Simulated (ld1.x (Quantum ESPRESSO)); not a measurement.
**Building the ultrasoft potential for Pd (PBE, scalar-relativistic).**

Input for ld1.x (Quantum ESPRESSO) 7.5:

```
&input
   title='Pd', zed=46., rel=1, dft='PBE', iswitch=3,
   config='[Kr] 4d10 4f-2 5s0 5p0',
   nld=4, rlderiv=2.15, eminld=-8.0, emaxld=5.0, deld=0.04
 /
 &inputp
   pseudotype=3, tm=.true., lloc=-1, rcloc=1.30,
   nlcc=.true., new_core_ps=.true.,
   file_pseudopw='Pd.UPF', file_wfcaegen='ae.wfc', file_wfcncgen='nc.wfc', file_beta='beta', file_chi='chi', file_wfcusgen='us.wfc'
 /
8
4S  1  0   2.00   0.00  1.25  1.65  0.0
5S  2  0   0.00   0.00  1.25  1.65  0.0
4P  2  1   6.00   0.00  1.50  1.95  0.0
5P  3  1   0.00   0.00  1.50  1.95  0.0
4D  3  2  10.00   0.00  1.30  1.70  0.0
4D  3  2   0.00   2.65  1.30  1.70  0.0
4F  4  3  -2.00   0.15  1.10  1.50  0.0
4F  4  3  -2.00   1.40  1.10  1.50  0.0
 &test
   configts(1)='4s2 4p6 4d10 5s0 5p0'
 /
```

Command:

```bash
ld1.x < Pd.in > Pd.out
```

Resulting log (shortened: banner, matrices, multipoles, cross overlaps and the repeated all-electron block are left out):

```
Program LD1 v.7.5
     --------------------------- All-electron run ----------------------------

     Pd
     scalar relativistic calculation

     atomic number is 46.00
     dft =PBE   lsd =0 sic =0 latt =0  beta=0.20 tr2=1.0E-14
     Exchange-correlation= PBE
                           (   1   4   3   4   0   0   0)
     mesh =1235 r(mesh) =  99.12271 a.u. xmin = -7.00 dx = 0.01250
     1 Ry =  13.60569312 eV, c = 137.03599908

     n l     nl                  e(Ry)          e(Ha)          e(eV)
     1 0     1S 1( 2.00)     -1776.1962      -888.0981    -24166.3802
     2 0     2S 1( 2.00)      -259.3229      -129.6615     -3528.2678
     2 1     2P 1( 6.00)      -232.4914      -116.2457     -3163.2072
     3 0     3S 1( 2.00)       -46.7496       -23.3748      -636.0611
     3 1     3P 1( 6.00)       -37.9302       -18.9651      -516.0664
     4 0     4S 1( 2.00)        -6.2717        -3.1359       -85.3312
     4 1     4P 1( 6.00)        -3.7630        -1.8815       -51.1986
     3 2     3D 1(10.00)       -23.9242       -11.9621      -325.5048
     4 2     4D 1(10.00)        -0.2975        -0.1487        -4.0476
     5 0     5S 1( 0.00)        -0.2441        -0.1221        -3.3218
     5 1     5P 1( 0.00)        -0.0230        -0.0115        -0.3132

     final scf error:  7.7E-16 reached in  27 iterations

     Etot =  -10091.788518 Ry,   -5045.894259 Ha, -137305.777636 eV

     Ekin =   10467.765978 Ry,    5233.882989 Ha,  142421.211579 eV
     Encl =  -24386.667587 Ry,  -12193.333794 Ha, -331797.515482 eV
     Eh   =    4114.946448 Ry,    2057.473224 Ha,   55986.698584 eV
     Exc  =    -287.833356 Ry,    -143.916678 Ha,   -3916.172318 eV

     normalization and overlap integrals

     s(1S/1S) =  1.000000  <r> =   0.0319  <r2> =    0.0014  r(max) =   0.0207
     s(2S/2S) =  1.000000  <r> =   0.1383  <r2> =    0.0226  r(max) =   0.1175
     s(2P/2P) =  1.000000  <r> =   0.1206  <r2> =    0.0178  r(max) =   0.0938
     s(3S/3S) =  1.000000  <r> =   0.3793  <r2> =    0.1646  r(max) =   0.3401
     s(3P/3P) =  1.000000  <r> =   0.3787  <r2> =    0.1666  r(max) =   0.3358
     s(4S/4S) =  1.000000  <r> =   0.9469  <r2> =    1.0171  r(max) =   0.8469
     s(4P/4P) =  1.000000  <r> =   1.0444  <r2> =    1.2533  r(max) =   0.9129
     s(3D/3D) =  1.000000  <r> =   0.3576  <r2> =    0.1526  r(max) =   0.2819
     s(4D/4D) =  1.000000  <r> =   1.5904  <r2> =    3.2563  r(max) =   1.1012
     s(5S/5S) =  1.000000  <r> =   3.4552  <r2> =   14.0373  r(max) =   2.6748
     s(5P/5P) =  1.000000  <r> =   6.4137  <r2> =   52.0723  r(max) =   4.5216

     ------------------------ End of All-electron run ------------------------

     --------------------- Generating US pseudopotential ---------------------

      Generating local potential from pseudized AE potential:
      Matching radius rcloc =   1.3000

      Local pseudo, rcloc= 1.312 Estimated cut-off energy=    14.84 Ry

      Computing core charge for nlcc:

       r > 0.61 : true rho core
      Core charge pseudized with two Bessel functions
      Integrated core pseudo-charge :  17.07

      Wfc   4S  rcut= 1.248  Using Troullier-Martins method
      Wfc-us  4S rcutus= 1.643  Estimated cut-off energy=    20.74 Ry

      Wfc   5S  rcut= 1.248  Using Troullier-Martins method
      Wfc-us  5S rcutus= 1.643  Estimated cut-off energy=    42.04 Ry

      Wfc   4P  rcut= 1.486  Using Troullier-Martins method
      Wfc-us  4P rcutus= 1.957  Estimated cut-off energy=    22.85 Ry

      Wfc   5P  rcut= 1.486  Using Troullier-Martins method
      Wfc-us  5P rcutus= 1.957  Estimated cut-off energy=    42.74 Ry

      Wfc   4D  rcut= 1.312  Using Troullier-Martins method
      Wfc-us  4D rcutus= 1.684  Estimated cut-off energy=    40.60 Ry

      Wfc   4D  rcut= 1.312  Using Troullier-Martins method
      Wfc-us  4D rcutus= 1.684  Estimated cut-off energy=    68.10 Ry

      Wfc   4F  rcut= 1.101  Using Troullier-Martins method
      Wfc-us  4F rcutus= 1.486  Estimated cut-off energy=    64.11 Ry

      Wfc   4F  rcut= 1.101  Using Troullier-Martins method
      Wfc-us  4F rcutus= 1.486  Estimated cut-off energy=    65.43 Ry

     ------------------- End of pseudopotential generation -------------------

     Computing logarithmic derivative in   2.14927
     Computing logarithmic derivative in   2.14927
     Computing the partial wave expansion
     R is outside the sphere for l=    0 j= 0.00
     R is outside the sphere for l=    0 j= 0.00
     R is outside the sphere for l=    1 j= 0.00
     R is outside the sphere for l=    1 j= 0.00
     R is outside the sphere for l=    2 j= 0.00
     R is outside the sphere for l=    2 j= 0.00
     R is outside the sphere for l=    3 j= 0.00
     R is outside the sphere for l=    3 j= 0.00

     ---------------------- Testing the pseudopotential ----------------------

     Pd
     scalar relativistic calculation

     atomic number is 46.00   valence charge is 18.00
     dft =PBE   lsd =0 sic =0 latt =0  beta=0.20 tr2=1.0E-14
     mesh =1235 r(mesh) =  99.12271 xmin = -7.00 dx = 0.01250

     n l     nl             e AE (Ry)        e PS (Ry)    De AE-PS (Ry)
     1 0     4S   1( 2.00)       -6.27173       -6.27173       -0.00000
     2 1     4P   1( 6.00)       -3.76303       -3.76303       -0.00000
     3 2     4D   1(10.00)       -0.29749       -0.29749        0.00000
     2 0     5S   1( 0.00)       -0.24415       -0.17226       -0.07189  !
     3 1     5P   1( 0.00)       -0.02302       -0.00910       -0.01393  !

     eps = 9.6E-16  iter =  4

     Etot =  -10091.788518 Ry,   -5045.894259 Ha, -137305.777636 eV
     Etotps =  -335.346970 Ry,    -167.673485 Ha,   -4562.627958 eV

     Ekin =      62.333252 Ry,      31.166626 Ha,     848.087096 eV
     Encl =    -563.429349 Ry,    -281.714675 Ha,   -7665.846826 eV
     Ehrt =     225.200181 Ry,     112.600091 Ha,    3064.004556 eV
     Ecxc =    -107.993040 Ry,     -53.996520 Ha,   -1469.320162 eV
     (Ecc =     -78.883096 Ry,     -39.441548 Ha,   -1073.259190 eV)
     Epseu=      48.541987 Ry,      24.270993 Ha,     660.447378 eV

     ---------------------- End of pseudopotential test ----------------------
```

A Bessel basis up to 400 Ry misses an occupied level by 1.51 Ry, so cutoffs and ghosts were not judged. Its overlap operator is not positive definite in a basis up to 400 Ry (lowest eigenvalue p -0.48, d -0.87), so the file is unfit for use: the generalised eigenproblem breaks down once the basis is large enough, and its test numbers describe a broken file.

Generation and configuration tests took about 2 s on one core of a shared server CPU.

Transferability test of the new file with ld1.x, input:

```
&input
   title='Pd', zed=46., rel=1, dft='PBE', iswitch=2,
   config='[Kr] 4d10 4f-2 5s0 5p0'
 /
 &test
   file_pseudo='Pd.UPF', nconf=8,
   configts(1)='4s2 4p6 4d10 5s0 5p0',
   configts(2)='4s2 4p6 4d9 5s0 5p0',
   configts(3)='4s2 4p6 4d8 5s0 5p0',
   configts(4)='4s2 4p6 4d7 5s0 5p0',
   configts(5)='4s2 4p5 4d10 5s0 5p0',
   configts(6)='4s2 4p6 4d9.5 5s0 5p0',
   configts(7)='4s2 4p6 4d6 5s0 5p0',
   configts(8)='4s2 4p6 4d9 5s1 5p0'
 /
```

```bash
ld1.x < Pd.test.in > Pd.test.out
```

Pseudopotential blocks of its output, shortened (energy terms left out; the distinct warnings before each block abridged to one line each):

```
     ---------------------- Testing the pseudopotential ----------------------

     n l     nl             e AE (Ry)        e PS (Ry)    De AE-PS (Ry)
     1 0     4S   1( 2.00)       -6.27173       -6.27173       -0.00000
     2 1     4P   1( 6.00)       -3.76303       -3.76303       -0.00000
     3 2     4D   1(10.00)       -0.29749       -0.29749        0.00000
     2 0     5S   1( 0.00)       -0.24415       -0.17226       -0.07189  !
     3 1     5P   1( 0.00)       -0.02302       -0.00910       -0.01393  !

     eps = 9.6E-16  iter =  4

     Etot =  -10091.788518 Ry,   -5045.894259 Ha, -137305.777636 eV
     Etotps =  -335.346970 Ry,    -167.673485 Ha,   -4562.627958 eV

     ---------------------- End of pseudopotential test ----------------------

          ---------------------- Testing the pseudopotential ----------------------

     n l     nl             e AE (Ry)        e PS (Ry)    De AE-PS (Ry)
     1 0     4S   1( 2.00)       -7.10592       -7.10296       -0.00295
     2 1     4P   1( 6.00)       -4.59111       -4.58889       -0.00222
     3 2     4D   1( 9.00)       -1.07411       -1.07347       -0.00064
     2 0     5S   1( 0.00)       -0.81158       -0.68905       -0.12253  !
     3 1     5P   1( 0.00)       -0.45944       -0.40055       -0.05889  !

     eps = 5.9E-15  iter = 14

     Etot =  -10091.118567 Ry,   -5045.559283 Ha, -137296.662487 eV
     Etotps =  -334.677311 Ry,    -167.338655 Ha,   -4553.516783 eV
     dEtot_ae =       0.669951 Ry
     dEtot_ps =       0.669659 Ry,   Delta E=       0.000292 Ry

     ---------------------- End of pseudopotential test ----------------------

          ---------------------- Testing the pseudopotential ----------------------

     n l     nl             e AE (Ry)        e PS (Ry)    De AE-PS (Ry)
     1 0     4S   1( 2.00)       -8.12019       -8.11583       -0.00436
     2 1     4P   1( 6.00)       -5.59285       -5.58950       -0.00335
     3 2     4D   1( 8.00)       -2.00839       -2.00794       -0.00045
     2 0     5S   1( 0.00)       -1.48819       -1.31222       -0.17596  !
     3 1     5P   1( 0.00)       -1.03472       -0.94099       -0.09372  !

     eps = 6.8E-15  iter = 17

     Etot =  -10089.588436 Ry,   -5044.794218 Ha, -137275.843995 eV
     Etotps =  -333.147813 Ry,    -166.573906 Ha,   -4532.706904 eV
     dEtot_ae =       2.200082 Ry
     dEtot_ps =       2.199157 Ry,   Delta E=       0.000925 Ry

     ---------------------- End of pseudopotential test ----------------------

          BEWARE! Errors in PS-KS equations
     Warning: n=1, l=0 expected 0 nodes, found 1
     Warning: n=2, l=0 expected 1 nodes, found 2
     Warning: n=2, l=1 expected 0 nodes, found 1
     ---------------------- Testing the pseudopotential ----------------------

     n l     nl             e AE (Ry)        e PS (Ry)    De AE-PS (Ry)
     1 0     4S   1( 2.00)       -9.26640       -6.78603       -2.48037  !
     2 1     4P   1( 6.00)       -6.72078       -6.72078        0.00000
     3 2     4D   1( 7.00)       -3.06040       -3.14844        0.08804  !
     2 0     5S   1( 0.00)       -2.24747       -2.24747        0.00000
     3 1     5P   1( 0.00)       -1.70442       -1.70442        0.00000

     eps = 2.4E-15  iter = 14

     Etot =  -10087.063043 Ry,   -5043.531521 Ha, -137241.484272 eV
     Etotps =  -154.818937 Ry,     -77.409469 Ha,   -2106.418950 eV
     dEtot_ae =       4.725475 Ry
     dEtot_ps =     180.528032 Ry,   Delta E=    -175.802557 Ry

     ---------------------- End of pseudopotential test ----------------------

          ---------------------- Testing the pseudopotential ----------------------

     n l     nl             e AE (Ry)        e PS (Ry)    De AE-PS (Ry)
     1 0     4S   1( 2.00)       -7.21095       -7.20913       -0.00182
     2 1     4P   1( 5.00)       -4.68470       -4.68202       -0.00268
     3 2     4D   1(10.00)       -1.13398       -1.13137       -0.00261
     2 0     5S   1( 0.00)       -0.81976       -0.69225       -0.12751  !
     3 1     5P   1( 0.00)       -0.46200       -0.40245       -0.05954  !

     eps = 7.5E-15  iter = 18

     Etot =  -10087.586964 Ry,   -5043.793482 Ha, -137248.612590 eV
     Etotps =  -331.143812 Ry,    -165.571906 Ha,   -4505.441079 eV
     dEtot_ae =       4.201553 Ry
     dEtot_ps =       4.203158 Ry,   Delta E=      -0.001605 Ry

     ---------------------- End of pseudopotential test ----------------------

          ---------------------- Testing the pseudopotential ----------------------

     n l     nl             e AE (Ry)        e PS (Ry)    De AE-PS (Ry)
     1 0     4S   1( 2.00)       -6.66161       -6.66016       -0.00145
     2 1     4P   1( 6.00)       -4.15067       -4.14960       -0.00107
     3 2     4D   1( 9.50)       -0.66208       -0.66181       -0.00028
     2 0     5S   1( 0.00)       -0.51149       -0.41473       -0.09676  !
     3 1     5P   1( 0.00)       -0.21806       -0.18107       -0.03700  !

     eps = 5.0E-15  iter = 17

     Etot =  -10091.550850 Ry,   -5045.775425 Ha, -137302.543995 eV
     Etotps =  -335.109373 Ry,    -167.554686 Ha,   -4559.395290 eV
     dEtot_ae =       0.237668 Ry
     dEtot_ps =       0.237597 Ry,   Delta E=       0.000071 Ry

     ---------------------- End of pseudopotential test ----------------------
```

The test run then stopped with an error in chargeps: “negative rho”.
